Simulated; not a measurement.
Reaction (formal exchange of groups at a Ga–N bond): `[NH2][Ga]([NH2])[OH]` + CH₄ → `[CH3][Ga]([NH2])[OH]` + NH₃

Calculated with an electronic-structure code (gas phase, PBE0-D4/def2-TZVP geometries, no zero-point term in ΔE). CCSD(T)/CBS is the MP2 limit (def2-TZVPP, def2-QZVPP) plus CCSD(T) − MP2 in def2-TZVPP, frozen cores. This one scheme is used for every species. DFT in def2-TZVPP. B3LYP here is the variant with VWN-RPA as its local correlation; programs differ in this. For Ga outer-core shells are correlated without core-valence functions, which leaves a few kJ/mol of doubt a bond. Scalar relativity is left out up to krypton. Each species was taken in one conformer, which may not be the lowest.

`[NH2][Ga]([NH2])[OH]`:

Cartesian coordinates in Å:
```
N -1.032 -1.447 0.193
Ga -0.187 0.135 -0.075
N 1.591 0.391 0.222
O -1.226 1.469 -0.660
H -2.038 -1.458 0.248
H -0.631 -2.158 0.780
H 2.071 1.176 -0.186
H 2.211 -0.397 0.308
H -0.759 2.288 -0.830
```

CH₄:

Cartesian coordinates in Å:
```
C 0.000 0.000 0.000
H -0.674 -0.648 -0.559
H -0.580 0.647 0.658
H 0.575 0.611 -0.695
H 0.679 -0.609 0.596
```

`[CH3][Ga]([NH2])[OH]`:

Z-matrix (Å, degrees):
```
C
Ga 1 1.955
H 1 1.092 2 110.4
H 1 1.091 2 111.2 3 120.5
H 1 1.092 2 110.4 3 -119.1
N 2 1.809 1 125.9 3 -121.1
O 2 1.796 1 123.2 3 58.9
H 6 1.005 2 122.7 1 -180.0
H 6 1.004 2 124.8 1 -0.0
H 7 0.958 2 114.0 1 -0.0
```

NH₃:

Cartesian coordinates in Å:
```
N -0.130 0.198 0.153
H 0.317 -0.497 0.739
H -0.776 -0.295 -0.451
H 0.589 0.594 -0.440
```

Problem. Is it downhill or uphill in electronic energy at CCSD(T)/CBS, and by how much? (Best estimate.)

Solution. Computed: Uphill: ΔE = +9.2 kcal/mol.

Problem. What do these levels give: LDA (SPW92), PBE-D4, B97M-V, B3LYP-D4, CAM-B3LYP-D4, revPBE, PBE0, r2SCAN0, LC-ωPBE, CCSD(T)/def2-SVP, MP2/def2-QZVPP, MP2/CBS(def2)? (Estimate.)

Solution. Computed: LDA (SPW92) 8.0, PBE-D4 7.8, B97M-V 9.1, B3LYP-D4 9.3, CAM-B3LYP-D4 9.9, revPBE 7.8, PBE0 8.5, r2SCAN0 9.5, LC-ωPBE 9.4, CCSD(T)/def2-SVP 11.3, MP2/def2-QZVPP 9.6, MP2/CBS(def2) 9.4 kcal/mol.

Problem. What do rigid-rotor, harmonic-oscillator terms from PBE0-D4/def2-TZVP frequencies (298.15 K, 1 bar) make of the CCSD(T)/CBS value? (Best estimate.)

Solution. The program gave: ΔZPE = +0.1 kcal/mol, ΔH = +9.5 kcal/mol, ΔS = 22 J/(mol·K), ΔG = +7.9 kcal/mol. Modes under 50 cm⁻¹ make the entropy rough.

Largest T1 diagnostic among the species: 0.013.

In def2-TZVPP, CCSD(T) changes the Hartree–Fock value by −2.5 kcal/mol (the triples alone add −0.2 kcal/mol) and MP2 changes it by −2.2 kcal/mol. Leaving LDA and LC-ωPBE aside and taking each functional with its dispersion term where it has one, the values, not all of them listed here, spread over 2.4 kcal/mol, from PBE-D4 to BHLYP-D4.

Wall-clock times of runs on species here (4 to 10 atoms): PBE0-D4/def2-TZVPP single point (4 runs), 0.25 to 1.9 s each on 2 to 4 threads; PBE-D4/def2-TZVPP single point (4 runs), 0.3 to 1.6 s each on 2 to 4 threads; B3LYP-D4/def2-TZVPP single point (4 runs), 0.4 to 2.8 s each on 2 to 4 threads; B97M-V/def2-TZVPP single point (4 runs), 1 to 6 s each on 2 to 4 threads; MP2/def2-QZVPP single point (2 runs), 14 s each on 4 threads; PBE0-D4/def2-TZVP vibrational analysis (4 runs), 1.7 to 90 s each on 2 to 4 threads. They ran on various AMD EPYC, Arm Neoverse and Intel Xeon processors (where recorded). Some hosts were shared, and the program was a development build.
